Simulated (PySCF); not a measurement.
Geometries of 2 isomers of CH9GeOPSi, from PBE0-D3(BJ)/def2-SVP geometry optimisation, gas phase in PySCF 2.14.0. One conformer each, no zero-point energy, no frequencies.

**Question.** Which is lower in electronic energy at this level?
A.
```xyz
14
angstrom
C     -2.036   -0.503   -0.296
Si    -1.064   -0.200    1.275
O      0.065    1.003    1.069
Ge     1.430    1.265   -0.043
P      2.935   -0.500   -0.026
H     -2.542    0.417   -0.628
H     -2.804   -1.275   -0.132
H     -1.383   -0.847   -1.114
H     -1.975    0.237    2.373
H     -0.389   -1.473    1.691
H      2.114    2.549    0.448
H      0.874    1.436   -1.472
H      1.919   -1.474   -0.274
H      2.857   -0.652    1.393
```
B.
```xyz
14
angstrom
C     -2.570   -0.446    0.405
O     -2.046    0.070   -0.783
Ge    -0.480    0.935   -0.745
Si     1.283   -0.566   -0.142
P      3.178    0.658    0.119
H     -3.556   -0.889    0.190
H     -2.715    0.330    1.182
H     -1.937   -1.242    0.844
H     -0.589    2.095    0.274
H     -0.318    1.486   -2.171
H      0.974   -1.192    1.181
H      1.403   -1.653   -1.163
H      4.047   -0.477    0.101
H      3.321    0.902   -1.282
```

**Answer.** A. That is `C[SiH2][O][GeH2][PH2]`, 39.2 kcal/mol below the other.

```tsv
SMILES	atoms numbered as above	E (Eh)	relative (kcal/mol)	relative (kJ/mol)	dipole (D)
C[SiH2][O][GeH2][PH2]	[CH3:1][SiH2:2][O:3][GeH2:4][PH2:5]	-2825.47504	0.0	0.0	1.02
C[O][GeH2][SiH2]P	[CH3:1][O:2][GeH2:3][SiH2:4][PH2:5]	-2825.41250	39.2	164.2	0.97
```

As drawn, the lower has an Si–O bond and an Si–C bond, which the higher lacks.

Time and hardware: of two timed runs behind this (PBE0-D3(BJ)/def2-SVP geometry optimisation; inputs of 14 atoms), the shorter took 82 s of wall time and the longer 4.2 min, on one thread (processor not recorded).
